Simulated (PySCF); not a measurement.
PySCF was given this input:
```python
from pyscf import gto, scf, mp

mol = gto.Mole()
mol.atom = '''
    C     0.621447   -1.038867   -0.007048
    C     1.152659    0.209442    0.028910
    N     0.054515    1.045911    0.021727
    C    -1.043364    0.249792   -0.017534
    N    -0.706747   -1.013138   -0.035113
    H     2.157250    0.571845    0.057641
    H     0.071952    2.054382    0.041921
    H    -2.048032    0.622167   -0.031827
'''
mol.basis = 'sto-3g'
mol.charge = 0
mol.spin = 1
mol.verbose = 3
mol.build()

mf = scf.UHF(mol)
mf.kernel()

pt = mp.MP2(mf)
pt.kernel()
print('E(MP2) = %.10f' % pt.e_tot)
```

Q: Estimate the SCF-reference dipole moment that PySCF with MP2/STO-3G returns for this input.

A: 3.32 D

Q: Give the SCF-reference <S^2> at the level MP2/STO-3G.

A: 1.195

Q: Give the total energy at the level MP2/STO-3G.

A: -221.5623 Eh

Q: Estimate the SCF-reference Mulliken (on the basis functions themselves) charges in atom order that MP2/STO-3G returns for this input.

A: C1 0.09, C2 -0.01, N3 -0.33, C4 0.13, N5 -0.28, H6 0.08, H7 0.23, H8 0.09

Q: Give the SCF-reference HOMO energy at the level MP2/STO-3G.

A: -7.43 eV

These values belong to the state on which the SCF converged, which isn't shown to be the lowest.
